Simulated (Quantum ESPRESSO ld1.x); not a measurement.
Results of a calculation; reference values are marked as such.
Species: Rn+. Configuration: [Hg] 6p3 7s2 (not the ground configuration).

Code: ld1.x of Quantum ESPRESSO 7.5. Model: scalar-relativistic Kohn-Sham, LDA (Slater exchange, Perdew-Wang correlation), spin-polarised, spherical densities, point nucleus; open shells are filled with parallel spins first.

Energy parts (eV):
| part | energy |
|---|---|
| total | -640640.8 |
| kinetic | 735071.4 |
| electron-nucleus | -1606731.5 |
| Hartree | 242087.9 |
| exchange-correlation | -11068.6 |

Orbitals (lengths in bohr, moments of r in powers of bohr; <r^-3> diverges for s and p1/2; r(90%) holds 90 % of the orbital's charge):
| orbital | occ. | eigenvalue (eV) | <1/r> | <r^-3> | r(90%) |
|---|---|---|---|---|---|
| 1s up | 1 | -98595.376 | 109.4 | - | 0.0277 |
| 1s down | 1 | -98595.290 | 109.4 | - | 0.0277 |
| 2s up | 1 | -17969.641 | 25.73 | - | 0.0985 |
| 2s down | 1 | -17969.597 | 25.73 | - | 0.0985 |
| 2p up | 3 | -15239.649 | 22.17 | 35840 | 0.0948 |
| 2p down | 3 | -15239.587 | 22.17 | 35840 | 0.0948 |
| 3s up | 1 | -4420.152 | 9.518 | - | 0.240 |
| 3s down | 1 | -4420.099 | 9.518 | - | 0.240 |
| 3p up | 3 | -3648.656 | 8.502 | 8466 | 0.248 |
| 3p down | 3 | -3648.598 | 8.502 | 8466 | 0.248 |
| 3d up | 5 | -2910.015 | 7.948 | 994.7 | 0.233 |
| 3d down | 5 | -2909.961 | 7.948 | 994.7 | 0.233 |
| 4s up | 1 | -1066.493 | 4.126 | - | 0.511 |
| 4s down | 1 | -1066.409 | 4.126 | - | 0.511 |
| 4p up | 3 | -813.949 | 3.678 | 2143 | 0.553 |
| 4p down | 3 | -813.858 | 3.678 | 2143 | 0.552 |
| 4d up | 5 | -536.954 | 3.317 | 225.6 | 0.592 |
| 4d down | 5 | -536.854 | 3.317 | 225.6 | 0.592 |
| 4f up | 7 | -234.824 | 2.951 | 48.01 | 0.639 |
| 4f down | 7 | -234.718 | 2.952 | 48.02 | 0.639 |
| 5s up | 1 | -219.580 | 1.796 | - | 1.09 |
| 5s down | 1 | -219.355 | 1.797 | - | 1.09 |
| 5p up | 3 | -145.563 | 1.547 | 450.1 | 1.25 |
| 5p down | 3 | -145.303 | 1.548 | 450.7 | 1.24 |
| 5d up | 5 | -64.038 | 1.224 | 34.77 | 1.59 |
| 5d down | 5 | -63.531 | 1.230 | 35.16 | 1.57 |
| 6s up | 1 | -38.765 | 0.7239 | - | 2.55 |
| 6s down | 1 | -36.931 | 0.7310 | - | 2.54 |
| 6p up | 3 | -22.770 | 0.5783 | 63.16 | 3.18 |
| 6p down | 0 | -20.776 | 0.5746 | 62.73 | 3.25 |
| 7s up | 1 | -8.780 | 0.2985 | - | 6.01 |
| 7s down | 1 | -8.338 | 0.2852 | - | 6.21 |
| 6d up | 0 | -7.807 | 0.3644 | 2.832 | 5.17 |
| 6d down | 0 | -6.759 | 0.3326 | 2.155 | 5.65 |
| 7p up | 0 | -5.414 | 0.2334 | 10.41 | 7.66 |
| 7p down | 0 | -5.216 | 0.2276 | 9.990 | 7.85 |

The highest occupied level is 7s down at -8.338 eV. The configuration is held as typed, so some empty levels lie below it. Summed over all electrons, <r^2> = 90.76 bohr^2, which gives a Langevin (diamagnetic) susceptibility term of -71.9 x 10^-6 cm^3/mol. Spin moment in Bohr magnetons: 3. The density falls to 0.001 e/bohr^3 at r = 5.40 bohr.

The calculation behind this needed 0.93 s (wall time) on one thread (processor not recorded).
